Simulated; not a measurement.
Input (CCSD(T)/def2-SVP):

Input:
```yaml
crystal:
  periodic: [false, false, false]
  atoms:
    - {symbol: B, position_ang: [-0.91474652, -0.10148148, -0.02466265]}
    - {symbol: N, position_ang: [0.52235394, -0.06411667, 0.01039311]}
    - {symbol: H, position_ang: [-1.26973164, 1.09815991, 0.00322334]}
    - {symbol: H, position_ang: [1.12003754, 0.76684294, 0.04962353]}
    - {symbol: H, position_ang: [1.06694913, -0.90877879, -0.00228534]}
basis:
  gaussian:
    orbitals: def2-SVP
total_charge: -1
magnetization: {spin_polarized: false}
correlation: {method: ccsd_t, electrons: outside_noble_gas}
```

Output:

```
WARN dft: RAYON_NUM_THREADS=1 ignored (pool sized by the plan → 1); use --threads N
Functional definition: HF
integrals: 0.01 GiB planned
445 factors; integrals over basis functions are off by at most 1.4e-3 eV
mean field: 0.07 GiB planned
mean field evaluation 1: about -2194.7930 eV, gradient 2.0e1 eV
mean field evaluation 2: about -2194.7928 eV, gradient 2.0e1 eV
mean field evaluation 4: about -2196.3411 eV, gradient 2.6e0 eV
mean field evaluation 8: about -2196.3774 eV, gradient 5.1e-4 eV
mean field evaluation 16: about -2196.3784 eV, gradient 2.1e-1 eV
mean field -2196.37739174 eV, -80.7153803882 hartree, gradient 2.6e-6 eV, S^2 0.000000; 0 other end points of the search recorded, 0 dependent functions left out; unrestricted orbitals would lower it
2 core orbitals not correlated
reference -2196.37739174 eV, -80.7153803882 hartree; 6, 6 occupied and 35, 35 virtual orbitals, 445 factors
second order -7.22478918 eV of doubles, -0.00000000 eV of singles
coupled cluster: 0.07 GiB planned
cycle   1  -7.67959862 eV  change   -4.5e-1 eV  update   7.2e-2
cycle   2  -7.93292167 eV  change   -2.5e-1 eV  update   2.5e-2
cycle   3  -7.97924077 eV  change   -4.6e-2 eV  update   1.3e-2
cycle   4  -7.97438573 eV  change    4.9e-3 eV  update   4.9e-3
cycle   5  -7.97470109 eV  change   -3.2e-4 eV  update   2.3e-3
cycle   6  -7.97449577 eV  change    2.1e-4 eV  update   1.0e-3
cycle   7  -7.97442747 eV  change    6.8e-5 eV  update   4.4e-4
cycle   8  -7.97458701 eV  change   -1.6e-4 eV  update   1.5e-4
cycle   9  -7.97459743 eV  change   -1.0e-5 eV  update   4.8e-5
cycle  10  -7.97459520 eV  change    2.2e-6 eV  update   1.3e-5
perturbative correction -0.22626741 eV, -0.0083151740 hartree
Total energy: -2204.57825435 eV, -81.0167565305 hartree
```
